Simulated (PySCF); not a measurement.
```xyz
9

C     -1.3924    -0.7229    -0.0948
Si    -0.1398     0.6214     0.0157
C      1.5686    -0.0610     0.0780
H     -1.1304    -1.7752    -0.0877
H     -2.4554    -0.5231    -0.1738
H     -0.2829     1.5457    -1.1469
H     -0.3947     1.4667     1.2178
H      2.4425     0.5681     0.2076
H      1.7846    -1.1195    -0.0159
```

Charge 0, multiplicity 3.

Task: Give the Mulliken and meta-Löwdin atomic charges from B3LYP-D3(BJ)/def2-TZVP (PySCF 2.14.0).

Result: 
| atom | Mulliken (e) | meta-Löwdin (e) |
|---|---|---|
| C1 | -0.39 | -0.48 |
| Si2 | 0.39 | 0.66 |
| C3 | -0.39 | -0.48 |
| H4 | 0.13 | 0.13 |
| H5 | 0.13 | 0.13 |
| H6 | -0.06 | -0.11 |
| H7 | -0.06 | -0.11 |
| H8 | 0.13 | 0.13 |
| H9 | 0.13 | 0.13 |
